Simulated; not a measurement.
C2H8Si2 can be A, `C=C([SiH3])[SiH3]`, or B, `C1C[SiH2][SiH2]1`.

Calculated with an electronic-structure code (gas phase, PBE0-D4/def2-TZVP geometries, no zero-point term in ΔE). CBS: MP2 limit from def2 TZ/QZ plus the TZ coupled-cluster correction, frozen cores. DFT in def2-TZVPP. B3LYP here is the variant with VWN-RPA as its local correlation; programs differ in this.

A:

Z-matrix (Å, degrees):
```
Si
C 1 1.866
H 1 1.488 2 110.5
H 1 1.488 2 110.5 3 -118.9
H 1 1.488 2 109.4 3 120.6
Si 2 1.866 1 121.1 3 59.5
C 2 1.337 1 119.4 3 -120.5
H 6 1.488 2 109.4 1 179.6
H 6 1.488 2 110.5 1 -59.8
H 6 1.488 2 110.5 1 59.0
H 7 1.089 2 122.3 1 -180.0
H 7 1.089 2 122.3 1 0.0
```

B:

```xyz
12

C     0.5974    0.0072    1.0320
C    -0.9149   -0.1900    0.7406
Si   -0.8011   -0.5164   -1.1352
Si    1.1238    0.7016   -0.6646
H     1.0824   -0.9646    1.1688
H     0.8115    0.6067    1.9196
H    -1.4515    0.7523    0.8913
H    -1.3998   -0.9449    1.3633
H    -1.9276   -0.0596   -1.9945
H    -0.5348   -1.9535   -1.4259
H     2.4927    0.3848   -1.1564
H     0.9221    2.1763   -0.7391
```

(1) Which isomer does CCSD(T)/CBS put lower? Give the gap. (An estimate is asked.)

(2) Give E(B) − E(A) in kcal/mol with PBE-D4, CCSD/def2-TZVPP, B3LYP, ωB97M-V, PBE0-D4, B3LYP-D4, MP2/def2-TZVPP. (Best estimate.)

Largest T1 diagnostic: 0.012.

Answers

(1) The program gave: B, by 6.5 kcal/mol.

(2) Computed: PBE-D4 -11.8, CCSD/def2-TZVPP -5.7, B3LYP -4.0, ωB97M-V -7.5, PBE0-D4 -12.7, B3LYP-D4 -4.2, MP2/def2-TZVPP -7.3. None reverses the order clearly.

From PBE to PBE0 (25 % exact exchange), in def2-TZVPP and without D4, E(B) − E(A) moves by −1.0 kcal/mol. In def2-TZVPP, CCSD(T) changes the Hartree–Fock value by −7.9 kcal/mol (the triples alone add −0.3 kcal/mol) and MP2 changes it by −9.2 kcal/mol.

Wall-clock times of runs on species here (12 atoms): PBE-D4/def2-TZVPP single point (2 runs), 2.4 to 2.5 s each; PBE0-D4/def2-TZVPP single point (2 runs), 2.7 to 3 s each; B97M-V/def2-TZVPP single point, 8 s; wB97M-V/def2-TZVPP single point (2 runs), 11 s each; CCSD(T)/def2-TZVPP single point (2 runs), 85 to 89 s each; PBE0-D4/def2-TZVP vibrational analysis, 2.7 min. They ran on 4 threads of AMD EPYC 7R13 or Arm Neoverse V2. The hosts were shared, and the program was a development build.
